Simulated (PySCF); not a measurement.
Isomers of C8H6OS. Method used: PySCF 2.14.0, PBE0-D3(BJ)/def2-SVP geometry optimisation, gas phase. Energies are electronic, without zero-point or thermal terms, for one conformer each. No frequencies were run at this level. Point groups hold within 0.08 Å.

Question: Order them by energy at this level, lowest first, and give relative energies in kcal/mol.
A. `[cH:1]1[cH:2][o:3][c:4](-[c:5]2[cH:6][cH:7][cH:8][s:9]2)[cH:10]1` with O3–C4–C5–C6 0°
B. `[cH:1]1[cH:2][s:3][c:4](-[c:5]2[cH:6][cH:7][o:8][cH:9]2)[cH:10]1` with S3–C4–C5–C6 180°

Answer: A (0.0), B (2.5).

Neighbours under 2.5 kcal/mol apart (c1coc(-c2cccs2)c1 and c1csc(-c2ccoc2)c1) can change places with a better method, another conformer or zero-point energy.

```csv
SMILES,E (Eh),E rel (kcal/mol),dipole (D),point group,"A, B, C (MHz)"
c1coc(-c2cccs2)c1,-780.88485,0.0,0.19,Cs,"3419, 766.2, 626.0"
c1csc(-c2ccoc2)c1,-780.88087,2.5,0.89,Cs,"3456, 734.9, 606.0"
```

Question: How do the relative energies change in single points at PBE0/pcSseg-1 (no added dispersion term) on the same geometries?

Answer: 
| SMILES | PBE0-D3(BJ)/def2-SVP (kcal/mol) | PBE0/pcSseg-1 (kcal/mol) | shift |
| --- | --- | --- | --- |
| c1coc(-c2cccs2)c1 | 0.0 | 0.0 | 0.0 |
| c1csc(-c2ccoc2)c1 | 2.5 | 2.6 | +0.1 |

Each column counts from its own lowest isomer. The order is unchanged; the largest shift is 0.1 kcal/mol.

Wall time of the runs with 16 atoms in the input: PBE0/pcSseg-1 NMR shielding (2 runs), 35 s each; PBE0-D3(BJ)/def2-SVP geometry optimisation (2 runs), 90 to 93 s each. They ran on one thread (processor not recorded). This isn't a like-for-like benchmark.
